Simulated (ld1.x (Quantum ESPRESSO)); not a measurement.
Varying the TM potential for americium (Am)

Base potential:

* Element: Am
* Generator: ld1.x (Quantum ESPRESSO) 7.5
* Type: norm-conserving Troullier–Martins (Kleinman–Bylander form)
* Functional: PBE
* Relativity: scalar-relativistic
* Frozen core: [Rn] 5f6
* Valence charge: 3
* Reference configuration: 6d1 7s2 7p0
* Partial waves: 7p (bound, empty): rc 3.50 bohr; 6d (bound): rc 2.90 bohr; 7s (bound): rc 3.10 bohr
* Local potential: the s channel
* Core correction: none

All-electron outer shells of the reference configuration (PBE, scalar-relativistic, ld1.x):

```json
{"shell": "6p", "level (eV)": "-25.33", "outermost node (bohr)": "0.83", "outermost maximum (bohr)": "1.50"}
{"shell": "5f", "level (eV)": "-5.99", "outermost node (bohr)": "0.41", "outermost maximum (bohr)": "0.95"}
{"shell": "7s", "level (eV)": "-4.45", "outermost node (bohr)": "1.64", "outermost maximum (bohr)": "3.31"}
{"shell": "6d", "level (eV)": "-2.10", "outermost node (bohr)": "1.00", "outermost maximum (bohr)": "2.27"}
{"shell": "7p", "level (eV)": "-1.12", "outermost node (bohr)": "2.09", "outermost maximum (bohr)": "4.81"}
```

Cutoffs, loose and tight: the cutoffs (Ry, on a coarse ladder) from which the occupation-weighted sum of valence levels, in a spherical-Bessel basis at the reference potential, stays within 10 and 1 mRy of its value at 400 Ry. They do not see the model core or the augmentation charge, which bear on the density cutoff. Test errors are all-electron minus pseudo excitation energies from the reference, over the configurations 6d1 7s1 7p0; 6d1 7s0 7p0; 6d1 7s1.5 7p0; 6d1 7s0 7p1; 6d2 7s1 7p0; 6d0 7s2 7p1; 6d1 7s1 7p1. A dash means not determined; rows that change the core or the reference have their own tests.

A true bound ghost makes a file unfit for plane-wave use even where its test errors are small: the radial tests pick states by their node count and pass the ghost by.

| change | outcome | cutoff, loose | cutoff, tight | bound ghosts | largest test error (meV) |
| --- | --- | --- | --- | --- | --- |
| base | generated | 10 Ry | 12 Ry | none | +147 |
| all radii scaled by about 0.76 (s 2.36, p 2.68, d 2.22 bohr) | generated | 12 Ry | 40 Ry | p | +331 |
| all radii scaled by about 1.04 (s 3.24, p 3.66, d 3.02 bohr) | generated | 10 Ry | 12 Ry | none | +148 |
| all radii scaled by about 1.17 (s 3.64, p 4.12, d 3.40 bohr) | generated | 10 Ry | 12 Ry | none | +140 |
| all radii scaled by about 1.27 (s 3.94, p 4.46, d 3.70 bohr) | generated | 10 Ry | 12 Ry | none | +124 |

What comes out with this change to the base: all radii scaled by about 0.85 (s 2.62, p 2.96, d 2.46 bohr)?

outcome: generated; cutoff, loose: 10 Ry; cutoff, tight: 21 Ry; bound ghosts: p; largest test error (meV): +181.

What comes out with this change to the base: all radii scaled by about 0.95 (s 2.94, p 3.30, d 2.74 bohr)?

outcome: generated; cutoff, loose: 10 Ry; cutoff, tight: 15 Ry; bound ghosts: none; largest test error (meV): +144.

What comes out with this change to the base: all radii scaled by about 1.39 (s 4.32, p 4.88, d 4.04 bohr)?

outcome: generated; cutoff, loose: 8 Ry; cutoff, tight: 12 Ry; bound ghosts: none; largest test error (meV): +87.

Reading the sweep of the scale of all radii (base = 1) (base included, trends over the rows without a ghost): The loose cutoff stays near 10 Ry. The median size of the test errors (rows with all tests solved) is not monotonic: lowest 5.2 meV at 1.27, highest 30.5 meV at 1.39. Bound ghosts are found at 0.76, 0.85.

Cost: 8 timed runs behind this took 2.5 to 2.6 s of wall time each (median 2.5 s), on one thread (processor not recorded).
